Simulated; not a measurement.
Ideal-gas functions of `[CH3][In]([OH])[OH]` at 600 K and 1 bar, from a frequency run at PBE0-D4/def2-TZVP.

Molar mass 163.87 g/mol, point group C1 (symmetry number 1), electronic degeneracy 1, moments of inertia 91.675, 124.946, 213.449 u Å². Harmonic wavenumbers (cm⁻¹, unscaled): 44, 99, 132, 138, 288, 366, 515, 587, 609, 727, 736, 778, 826, 1199, 1450, 1453, 3072, 3166, 3178, 3882, 3898.

Use S(trans) = R[1.5 ln M + 2.5 ln T − 1.1517]; rotational temperatures θ = 24.2544 K / I; S(rot) = R[ln(√π/σ · √(T³/θAθBθC)) + 1.5]; for each mode x = 1.438777 ν̃/T, S = R[x/(eˣ − 1) − ln(1 − e⁻ˣ)] and H = RT x/(eˣ − 1); 1 cm⁻¹ = 0.0119627 kJ/mol; R = 8.31446 J/(mol·K).

Task: By hand: the entropy, in J/(mol·K).

Result: Translation 187.0. Rotation: θ = 0.2646, 0.1941, 0.1136 K, giving 118.4. Vibration, mode by mode: 27.02, 20.29, 17.91, 17.55, 11.56, 9.66, 7.07, 6.13, 5.87, 4.67, 4.59, 4.24, 3.87, 1.91, 1.18, 1.18, 0.04, 0.04, 0.04, 0.01, 0.01, in all 144.8. Electronic 0.0. Sum 450.2 J/(mol·K).

Task: By hand: H − E and G − E in kJ/mol, counted from the electronic energy.

Result: Zero-point energy ½ × 27143 × 0.0119627 = 162.4; thermal vibration 40.2; translation, rotation and pV give 4 RT = 20.0. H − E = 222.6 kJ/mol, and G − E = 222.6 − 600 × 450.2/1000 = -47.5 kJ/mol.

Vibration gives 32 % of the entropy, 82.8 J/(mol·K) of it from the modes under 150 cm⁻¹: soft modes count most, and the harmonic formula is weakest for them. The sum counts one conformer and one mirror image; others add a mixing term.

Wall times of runs on this molecule (9 atoms): PBE0-D4/def2-TZVP relaxation, 68 s; PBE0-D4/def2-TZVP vibrational analysis, 1.9 min. They ran on 4 threads (processor not recorded). The program was a development build.
